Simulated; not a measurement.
Results of a calculation; reference values are marked as such.
The francium ion Fr+, configuration [Xe] 4f14 5d10 6s1 6p6 6d1 (not the ground configuration). Level of theory: scalar-relativistic Kohn-Sham, r2SCAN, spin-polarised, spherical densities, finite nucleus; open shells are filled with parallel spins first (spin-orbit coupling, left out, can overturn this in heavy ions); meta-GGA in the generalised Kohn-Sham scheme; Fermi nuclear charge, rms radius 5.6951 fm (a radial shooting solver on a logarithmic mesh with Libxc functionals). Some entries of the table are withheld. Estimate them.

orbital  occ.  eigenvalue (eV)  <1/r> (bohr^-1)  <r^2> (bohr^2)
1s up       1        -101438.9            111.3       0.0003057
1s down     1        -101438.9            111.3       0.0003057
2s up       1        -18599.90            26.23        0.004599
2s down     1        -18599.87            26.23        0.004599
2p up       3        -15727.41            22.50        0.004006
2p down     3        -15727.38            22.50        0.004006
3s up       1        -4609.518            9.713         0.02944
3s down     1        -4609.484            9.713         0.02944
3p up       3        -3796.742            8.648         0.03100
3p down     3        -3796.705            8.648         0.03100
3d up       5        -3027.439            8.063         0.02577
3d down     5        -3027.398            8.063         0.02577
4s up       1        -1131.227            4.206          0.1382
4s down     1        -1131.136            4.206          0.1382
4p up       3        -864.1417            3.751          0.1594
4p down     3        -864.0460            3.751          0.1594
4d up       5        -572.8722            3.381          0.1763
4d down     5        -572.7619            3.381          0.1762
4f up       7        -257.2666            3.017          0.1864
4f down     7        -257.1534            3.018          0.1864
5s up       1        -235.9435            1.832          0.6319
5s down     1        -235.7437            1.832          0.6317
5p up       3        -157.1524            1.585          0.8078
5p down     3        -156.9562            1.586          0.8055
5d up       5         -69.2561            1.275             (1)
5d down     5         -68.8339            1.280             (2)
6s up       1              (3)           0.7463           3.404
6s down     0              (4)           0.7433           3.446
6p up       3         -21.3616           0.5924           5.253
6p down     3         -20.1056           0.5855           5.332
6d up       1          -5.5565           0.3434           16.11

Answer. 
(1) 5d up <r^2> (bohr^2): 1.216
(2) 5d down <r^2> (bohr^2): 1.203
(3) 6s up eigenvalue (eV): -38.7897
(4) 6s down eigenvalue (eV): -37.2164

The calculation behind this took 0.28 s of wall time on one thread (processor not recorded).
